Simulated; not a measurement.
`C[CH2][Ga]([CH3])[Cl]` + H₂ → `C[CH2][GaH][CH3]` + HCl at 400 K and 1 bar (hydrogenolysis of a Ga–Cl bond).

Gas-phase electronic energies from the program, PBE0-D4/def2-TZVP geometries. CCSD(T)/CBS adds triple-zeta CCSD(T) − MP2 to the extrapolated MP2 energy (def2 sets, frozen cores). This one scheme is used for every species. For Ga outer-core shells are correlated without core-valence functions, which leaves a few kJ/mol of doubt a bond. Scalar relativity is left out up to krypton. Each species was taken in one conformer, which may not be the lowest.

```json
{"species": "`C[CH2][Ga]([CH3])[Cl]`", "CCSD(T)/CBS energy (Eh)": "-2502.76657", "H − E (kJ/mol)": "306.7", "S (J/(mol·K))": "441.2"}
{"species": "H₂", "CCSD(T)/CBS energy (Eh)": "-1.17544", "H − E (kJ/mol)": "38.0", "S (J/(mol·K))": "139.0"}
{"species": "`C[CH2][GaH][CH3]`", "CCSD(T)/CBS energy (Eh)": "-2043.51205", "H − E (kJ/mol)": "315.0", "S (J/(mol·K))": "403.7"}
{"species": "HCl", "CCSD(T)/CBS energy (Eh)": "-460.38127", "H − E (kJ/mol)": "29.6", "S (J/(mol·K))": "195.4"}
```

H − E and S are ideal-gas, rigid-rotor, harmonic terms from PBE0-D4/def2-TZVP, for one conformer and one mirror image of each species. For small species the MP2-based limit differs from directly extrapolated CCSD(T) by up to some mEh (0.8 for H₂); such offsets cancel only in part. 1 Eh = 2625.50 kJ/mol, R = 8.31446 J/(mol·K).

Task: By hand: ΔE, ΔH, ΔS and ΔG.

Result: ΔE = (-2043.51205) + (-460.38127) − (-2502.76657) − (-1.17544) = 0.04869 Eh = 127.8 kJ/mol. Δ(H − E) = 315.0 + 29.6 − 306.7 − 38.0 = -0.1, so ΔH = 127.7 kJ/mol. ΔS = 403.7 + 195.4 − 441.2 − 139.0 = 18.9 J/(mol·K). ΔG = 127.7 − 400 × (18.9)/1000 = 120.1 kJ/mol.

Task: By hand: the equilibrium constant, and the temperature at which ΔG would vanish if ΔH and ΔS stayed fixed.

Result: log₁₀ K = −ΔG/(RT ln 10) = -15.7. ΔG = 0 at ΔH/ΔS = 6757 K, far beyond where these terms or the molecules hold.

ΔH outweighs TΔS. A doubt of 5 kJ/mol in ΔE shifts log₁₀ K by 0.7 here. Other conformers and mirror images would add mixing entropy, several J/(mol·K) or more a flexible species. Modes under 60 cm⁻¹, often nearly free rotors, make the harmonic entropy too high. These are equilibria of isolated gas molecules and say nothing of rates. Largest T1 diagnostic: 0.011 (customary marks: 0.02 for closed shells, 0.045 for open ones).

Wall times of runs on species here (2 to 13 atoms): PBE0-D4/def2-TZVP relaxation (4 runs), 0.15 to 49 s each on 2 to 4 threads, plus one NVIDIA H100 GPU for one of the runs; PBE0-D4/def2-TZVP vibrational analysis (4 runs), 0.15 s to 2.8 min each on 2 to 4 threads, plus one NVIDIA H100 GPU for one of the runs. The processor was AMD EPYC 7R13 (where recorded). Some hosts and some GPUs were shared with other jobs. The program was a development build.
